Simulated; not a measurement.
Input:

Input:
```yaml
crystal:
  periodic: [false, false, false]
  atoms:
    - {symbol: In, position_ang: [-0.00945856, -0.03723354, -0.01586006]}
    - {symbol: H, position_ang: [0.70446812, -0.50372845, 1.49047370]}
    - {symbol: H, position_ang: [-0.32745627, 1.65704167, -0.30352332]}
    - {symbol: H, position_ang: [-0.33267891, -1.15736112, -1.16720887]}
basis:
  gaussian:
    orbitals: def2-TZVP
hamiltonian:
  xc: b3lyp
  dispersion: d3bj
total_charge: -1
magnetization: {spin_polarized: true, initial_magnetization: 1}
relax: {f_tol: 0.002, max_steps: 150}
```

Problem. What final total energy does it print?

Solution. -191.98784 Eh (B3LYP-D3(BJ)/def2-TZVP). The basis has 68 functions.
